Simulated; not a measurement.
Reactions of CH₈O₂Si₂ (`OC([SiH3])O[SiH3]`).

Calculated with an electronic-structure code (gas phase, PBE0-D4/def2-TZVP geometries, no zero-point term in ΔE). CCSD(T)/CBS adds triple-zeta CCSD(T) − MP2 to the extrapolated MP2 energy (def2 sets, frozen cores). This one scheme is used for every species. One conformer a species, not always the lowest.

Order these by ΔE at CCSD(T)/CBS, lowest first. (Best estimate.)
A. `OC([SiH3])O[SiH3]` + `NCN` → `NCN[SiH3]` + `OCO[SiH3]`
B. `OC([SiH3])O[SiH3]` + H–F → `FC([SiH3])O[SiH3]` + H₂O
C. `OC([SiH3])O[SiH3]` + `C1=C[SiH2]O1` → `[SiH3]C1=C[SiH2]O1` + `OC(O)[SiH3]`
D. `OC([SiH3])O[SiH3]` → `OC[SiH2][SiH2]O`
E. `OC([SiH3])O[SiH3]` + `[NH2][Al]([OH])[SH]` → `[NH2][Al]([SH])[O][SiH3]` + `OCO[SiH3]`
F. `OC([SiH3])O[SiH3]` → `C[SiH2][SiH](O)O`
G. `OC([SiH3])O[SiH3]` → `CO[SiH2]O[SiH3]`
H. `OC([SiH3])O[SiH3]` + `F[SiH](F)S` → `F[SiH](F)S[SiH3]` + `OC(O)[SiH3]`

G (-3.04 eV), F (-2.81 eV), E (-1.38 eV), A (-0.68 eV), D (-0.50 eV), B (+0.03 eV), H (+0.22 eV), C (+0.85 eV).

Largest T1 diagnostic: 0.014, for `C1=C[SiH2]O1`.

Wall times of runs on species here: PBE0-D4/def2-TZVP vibrational analysis (12 runs), 0.8 s to 3.7 min each. They ran on 2 to 4 threads of AMD EPYC 9R45 or Arm Neoverse V1 (where recorded). Some shared hosts; development build.
